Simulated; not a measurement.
```yaml
crystal:
  periodic: [false, false, false]
  atoms:
    - {symbol: Sn, position_ang: [-0.000375, -0.003038, 0.356035]}
    - {symbol: H, position_ang: [0.008197, -0.019516, 2.088147]}
    - {symbol: C, position_ang: [2.045382, 0.231636, -0.350211]}
    - {symbol: C, position_ang: [2.983729, -0.876836, 0.121085]}
    - {symbol: H, position_ang: [2.401078, 1.220068, -0.012553]}
    - {symbol: H, position_ang: [2.005819, 0.275095, -1.452544]}
    - {symbol: H, position_ang: [4.013009, -0.730004, -0.250705]}
    - {symbol: H, position_ang: [3.041530, -0.924056, 1.221268]}
    - {symbol: H, position_ang: [2.654659, -1.869849, -0.228009]}
    - {symbol: C, position_ang: [-1.223529, 1.665677, -0.320868]}
    - {symbol: C, position_ang: [-0.727548, 3.022805, 0.172701]}
    - {symbol: H, position_ang: [-2.257686, 1.477342, 0.014627]}
    - {symbol: H, position_ang: [-1.242496, 1.628249, -1.423975]}
    - {symbol: H, position_ang: [-1.366636, 3.849126, -0.185018]}
    - {symbol: H, position_ang: [-0.714525, 3.078198, 1.273949]}
    - {symbol: H, position_ang: [0.297499, 3.236428, -0.173569]}
    - {symbol: C, position_ang: [-0.832911, -1.884685, -0.354745]}
    - {symbol: C, position_ang: [-2.248577, -2.153094, 0.150481]}
    - {symbol: H, position_ang: [-0.144403, -2.689888, -0.046297]}
    - {symbol: H, position_ang: [-0.804684, -1.856622, -1.457925]}
    - {symbol: H, position_ang: [-2.643871, -3.113430, -0.224627]}
    - {symbol: H, position_ang: [-2.289081, -2.195241, 1.251637]}
    - {symbol: H, position_ang: [-2.954612, -1.368374, -0.168862]}
basis:
  gaussian: {orbitals: def2-mTZVPP, final_grid: {core_spheres: 1, valence_spheres: 1, degree: 1}}
magnetization: {spin_polarized: true, initial_magnetization: 0}
hamiltonian: {xc: {name: r2SCAN}}
scf: {omitted_lower_state_checks: [starts]}
```

```sh
$ dft run in.yaml --threads 2 --pin off --events-out ev --progress --plain --max-ram 32768MiB --backend cuda --devices 0, --max-vram 18GiB
```

It prints (some lines left out):

```
Functional definition: r2SCAN
2409 factors; their error is unknown
mean field evaluation 1: about -12288.8788 eV, gradient 7.3e1 eV
mean field evaluation 2: about -12257.9507 eV, gradient 1.0e2 eV
mean field evaluation 4: about -12314.3570 eV, gradient 4.6e0 eV
mean field evaluation 8: about -12212.1385 eV, gradient 1.8e2 eV
mean field evaluation 16: about -12412.0723 eV, gradient 3.6e1 eV
mean field evaluation 32: about -12434.6025 eV, gradient 6.1e-1 eV
mean field evaluation 64: about -12443.5504 eV, gradient 1.9e-3 eV
a density is far from that of the atoms, so the factors are made again for it
2722 factors; integrals over basis functions are off by at most 1.2e-3 eV
mean field evaluation 96: about -12440.7605 eV, gradient 4.7e0 eV
mean field -12442.84404722 eV, -457.2660846728 hartree, gradient 2.8e-6 eV, S^2 7.339028; 0 other end points of the search recorded, 0 dependent functions left out
reference -12442.84410592 eV, -457.2660868298 hartree; 37, 37 occupied and 193, 193 virtual orbitals, 2722 factors
Total energy: -12442.84410592 eV, -457.2660868298 hartree
Checks for a lower state left out: starts
```

Q: What is wrong with this run?

A: The integration grid is far too coarse. The run converged. The result belongs to that input, not to the species as meant. The unrestricted singlet has broken spin symmetry (⟨S²⟩ up to 7.34).

The run behind this (23 atoms in its input) took 21 s (wall time) on one NVIDIA H100 GPU, with 2 threads of AMD EPYC 7R13. The host and GPU were shared, so the time is rough. The program was a development build.
